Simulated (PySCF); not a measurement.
A spin–spin coupling run with PySCF (density fitting, non-relativistic, gas phase) on Cu(IH)H (SMILES [H][Cu]<-[c-]1[nH]cc[nH+]1):

```
$ OMP_NUM_THREADS=1 python probes_run.py task.json out

{"job": {"kind": "j", "xc": "PBE", "basis": "pcJ-1"}, "charge": 0, "multiplicity": 1}
Cu    -0.001786    -0.025163    -2.617729
C      0.008084    -0.014549    -0.695763
N     -0.810301     0.654116     0.149174
C     -0.513441     0.429641     1.475884
C      0.542800    -0.425306     1.479576
N      0.830819    -0.670737     0.154465
H     -1.550297     1.256242    -0.187291
H     -1.064962     0.880619     2.295614
H      1.098634    -0.865262     2.302260
H      1.571302    -1.274823    -0.177272
H     -0.012793    -0.030276    -4.148028
```

Hardware: 1 thread of an Arm Neoverse V1, shared host. The job also computes field gradients.

Question: How large is the calculation?

Answer: 66 electrons, 230 basis functions and 939 auxiliary functions.

Question: How long does it take, and how much memory does it need?

Answer: 40 s of wall time, with 20 SCF cycles; peak memory 0.74 GiB. Times on a shared host scatter by some tens of per cent.

Question: And these other runs on the same molecule and hardware: GIAO shielding at B3LYP/pcSseg-1 (pcSseg-2 on Cu); GIAO shielding at PBE/pcSseg-1 (pcSseg-2 on Cu); GIAO shielding at PBE0/pcSseg-1 (pcSseg-2 on Cu)?

Answer: B3LYP/pcSseg-1 (pcSseg-2 on Cu): 183 functions, 19 s; PBE/pcSseg-1 (pcSseg-2 on Cu): 183 functions, 36 s; PBE0/pcSseg-1 (pcSseg-2 on Cu): 183 functions, 29 s.
